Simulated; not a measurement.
System: C₂H₉OSi₂ (charge 0, doublet). It need not be the lowest isomer of its formula. 
Coordinates optimised at B3LYP-D3(BJ)/def2-TZVP:
```xyz
14

C      2.7245     0.8325     0.2622
Si     1.5882    -0.5895     0.0418
O      0.0474    -0.0382     0.0129
Si    -1.5480    -0.3890    -0.1437
C     -2.5288     1.1905    -0.0437
H      3.8018     0.7139     0.3106
H      2.3723     1.8536     0.3542
H      1.7514    -1.5646     1.1519
H      1.8886    -1.3061    -1.2256
H     -1.7749    -1.0611    -1.4476
H     -1.9518    -1.3215     0.9383
H     -2.2399     1.8794    -0.8398
H     -2.3677     1.6889     0.9141
H     -3.5973     0.9849    -0.1439
```
Charge 0, spin multiplicity 2.

Dipole moments at this geometry, in debye (magnitudes).

| level | program | dipole (D) |
|---|---|---|
| SVWN5/def2-TZVPD | unnamed code | 0.81 |
| PBE/def2-TZVPD | unnamed code | 0.89 |
| BLYP/def2-TZVPD | unnamed code | 0.83 |
| B97M-V/def2-TZVPD | unnamed code | 1.18 |
| PBE0/def2-TZVPD | unnamed code | 0.88 |
| BHLYP/def2-TZVPD | unnamed code | 0.80 |
| wB97M-V/def2-TZVPD | unnamed code | 0.89 |
| wB97X-V/def2-TZVPD | unnamed code | 0.85 |
| CCSD(T)/aug-cc-pV(D+d)Z | unnamed code | 0.83 |
